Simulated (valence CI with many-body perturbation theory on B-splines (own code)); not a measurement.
Values are calculated unless marked as measured or tabulated.
**Ladder of approximations for Es XCIII**

Level of theory: configuration interaction combined with many-body perturbation theory (CI+MBPT): five valence electrons over a frozen Dirac-Fock core [He], radial functions for each j: 9 s, 9 p, 8 d, 6 f, 3 g, 1 h, with the one-electron correlation potential Σ1 (screened to all orders), the two-electron term Σ2, the three-electron term Σ3, Breit, model QED; selected single and double excitations, second order for the rest (own B-spline code, finite nucleus).

No measured spectrum was set against this ion. As an estimate, large intervals hold to a few tenths of a per cent, small ones and those within an open d or f shell to about a per cent. Among the levels kept, up to 1500 cm⁻¹ of a level comes from second order outside the variational space, and about a tenth of that is noise between levels of different J, which matters for small intervals.

Each rung adds one term. CI alone is the Dirac-Coulomb CI over the frozen core; QED comes last and gives the full result, which names the levels. Energies are above (2s^2 2p1/2^2 2p3/2) J=3/2 on the same rung, in Ry.

Levels are named by their leading jj configuration (3d3/2^4 stands for four electrons in 3d with j = 3/2), which in mixed levels can hold well under half, so a name can repeat and another be missing. Letters in brackets count levels of one name in rising energy.

```
                       Level  CI alone
  (2s^2 2p1/2 2p3/2^2) J=3/2     425.1
  (2s^2 2p1/2 2p3/2^2) J=5/2     428.3
  (2s^2 2p1/2 2p3/2^2) J=1/2     432.5
  (2s 2p1/2^2 2p3/2^2) J=5/2     467.8
  (2s 2p1/2^2 2p3/2^2) J=1/2     477.9
  (2s 2p1/2^2 2p3/2^2) J=3/2     479.1
        (2s^2 2p3/2^3) J=3/2     859.8
(2s 2p1/2 2p3/2^3) J=3/2 [a]     895.5
    (2s 2p1/2 2p3/2^3) J=5/2     900.8
    (2s 2p1/2 2p3/2^3) J=1/2     907.2
(2s 2p1/2 2p3/2^3) J=3/2 [b]     908.3
     (2p1/2^2 2p3/2^3) J=3/2     953.4
     (2s^2 2p1/2^2 3s) J=1/2    1135.6
  (2s^2 2p1/2^2 3p1/2) J=1/2    1148.2
  (2s^2 2p1/2^2 3p3/2) J=3/2    1274.8
  (2s^2 2p1/2^2 3d3/2) J=3/2    1284.2
```

(1) What do these energies become with core correlation, Breit and QED?

(2) How does the ionisation energy move along the ladder, and which term matters most?

Results:

(1) (2s^2 2p1/2 2p3/2^2) J=3/2 420.0 (-5.11); (2s^2 2p1/2 2p3/2^2) J=5/2 421.4 (-6.96); (2s^2 2p1/2 2p3/2^2) J=1/2 428.0 (-4.57); (2s 2p1/2^2 2p3/2^2) J=5/2 461.5 (-6.33); (2s 2p1/2^2 2p3/2^2) J=1/2 473.6 (-4.32); (2s 2p1/2^2 2p3/2^2) J=3/2 473.7 (-5.45); (2s^2 2p3/2^3) J=3/2 850.0 (-9.85); (2s 2p1/2 2p3/2^3) J=3/2 [a] 885.4 (-10.15); (2s 2p1/2 2p3/2^3) J=5/2 888.5 (-12.30); (2s 2p1/2 2p3/2^3) J=1/2 897.1 (-10.13); (2s 2p1/2 2p3/2^3) J=3/2 [b] 897.2 (-11.11); (2p1/2^2 2p3/2^3) J=3/2 943.0 (-10.47); (2s^2 2p1/2^2 3s) J=1/2 1135.0 (-0.62); (2s^2 2p1/2^2 3p1/2) J=1/2 1147.6 (-0.60); (2s^2 2p1/2^2 3p3/2) J=3/2 1272.7 (-2.11); (2s^2 2p1/2^2 3d3/2) J=3/2 1281.9 (-2.29).

(2) CI alone 31171, + Σ1 31172, + Σ2 31172, + Σ3 31172, + Breit 31141, + QED 31131 eV. The largest step is Breit, -31 eV. NIST lists 31100 ± 400 eV (theoretical).

Run time: the run behind this took 3 min of wall time on one thread of Arm Neoverse V1. The host was shared, so the time is rough.
